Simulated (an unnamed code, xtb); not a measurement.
One start, two levels: SnI4, start shape: seesaw.

```xyz
5

Sn     0.4792    -0.2919     0.0626
I      1.3514     1.5571     2.0088
I     -0.3931    -2.1409    -1.8837
I      0.3302     1.7847    -1.8435
I     -1.7676    -0.9090     1.6558
```
Charge 0, spin multiplicity 1.

With GFN2-xTB as run in xtb the first stationary point (minimum) lies 28.4 kcal/mol below the start; the intended bonds are there, in a shape that is tetrahedral; point group Td.

Task: What does B3LYP (VWN5)-D3(BJ)/def2-TZVP with def2 ECPs, restricted as run in the unnamed code give from the same start?

Result: The same connectivity: the first stationary point (minimum) lies 36.3 kcal/mol below the start; the intended bonds are there, in a shape that is tetrahedral; point group Td.
Bonds (Å): Sn1–I2 2.693, Sn1–I3 2.693, Sn1–I4 2.693, Sn1–I5 2.693; angles (°): I2–Sn1–I3 109.5, I2–Sn1–I4 109.5, I2–Sn1–I5 109.5, I3–Sn1–I4 109.5, I3–Sn1–I5 109.5, I4–Sn1–I5 109.5.  Bonds are judged by distance (1.2 times the sum of covalent radii, 1.32 for bridging hydrogen, 1.5 where pieces are held stiffly; atoms across a flat four-ring of two O, N, S or halogen bridges, and doubly bridged s-block atoms, are not joined).
